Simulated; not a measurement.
The cluster Ge2C5. Charge 0, multiplicity 1. Geometry r2SCAN-D4/def2-SVP.

```tsv
atom	x (Å)	y (Å)	z (Å)
Ge1	-1.451	1.286	0.734
Ge2	1.183	-2.098	-0.657
C3	0.665	1.061	-0.224
C4	-0.514	-0.674	0.626
C5	0.768	-0.326	-0.110
C6	0.146	2.196	0.058
C7	-0.796	-1.445	-0.427
```

B3LYP takes the VWN-RPA correlation. The restricted singlet is unstable towards broken spin symmetry in Hartree–Fock (as tested in another run); at PBE-D4/def2-TZVP, r2SCAN-D4/def2-TZVP, B3LYP-D4/def2-TZVP, PBE0-D4/def2-TZVP and others this wasn't settled. Another isomer (singlet) lies 1.29 eV lower at PBE0-D4/def2-TZVP; other spin states weren't run for this one.

(1) Estimate the orbital energies around the gap (eV) with PBE-D4/def2-TZVP, r2SCAN-D4/def2-TZVP, B3LYP-D4/def2-TZVP, PBE0-D4/def2-TZVP, ωB97M-V/def2-TZVP.

## Answers

(1) 
```
orbital  PBE-D4/def2-TZVP  r2SCAN-D4/def2-TZVP  B3LYP-D4/def2-TZVP  PBE0-D4/def2-TZVP  ωB97M-V/def2-TZVP
 HOMO−9            -12.66               -13.19              -13.99             -14.34             -16.86
 HOMO−8            -11.36               -11.85              -12.58             -12.91             -15.35
 HOMO−7             -9.99               -10.40              -11.01             -11.36             -13.71
 HOMO−6             -8.95                -9.33               -9.98             -10.28             -12.62
 HOMO−5             -8.85                -9.26               -9.88             -10.20             -12.42
 HOMO−4             -7.67                -7.96               -8.55              -8.80             -10.97
 HOMO−3             -7.41                -7.70               -8.24              -8.48             -10.56
 HOMO−2             -6.66                -6.95               -7.59              -7.83              -9.96
 HOMO−1             -6.37                -6.65               -7.23              -7.42              -9.42
   HOMO             -5.59                -5.79               -6.22              -6.42              -8.24
   LUMO             -3.77                -3.74               -3.21              -3.04              -1.12
 LUMO+1             -3.56                -3.57               -3.04              -2.87              -1.02
 LUMO+2             -2.71                -2.59               -1.98              -1.80               0.25
 LUMO+3             -2.13                -2.02               -1.44              -1.25               0.80
 LUMO+4             -1.37                -1.13               -0.60              -0.37               1.56
 LUMO+5             -1.07                -0.85               -0.44              -0.21               1.84
```

Wall times with 7 atoms in the input: PBE-D4/def2-TZVP single point, 4.1 s; B3LYP-D4/def2-TZVP single point, 6 s; PBE0-D4/def2-TZVP single point, 6.5 s; r2SCAN-D4/def2-TZVP single point, 7.5 s; wB97M-V/def2-TZVP single point, 18 s. They ran on 4 threads of Arm Neoverse V1. Launch command: `dft run in.yaml --threads 4 --pin off --events-out ev --progress --plain --max-ram 4787MiB`. This isn't a like-for-like benchmark. The hosts were shared with other jobs. The program was a development build.
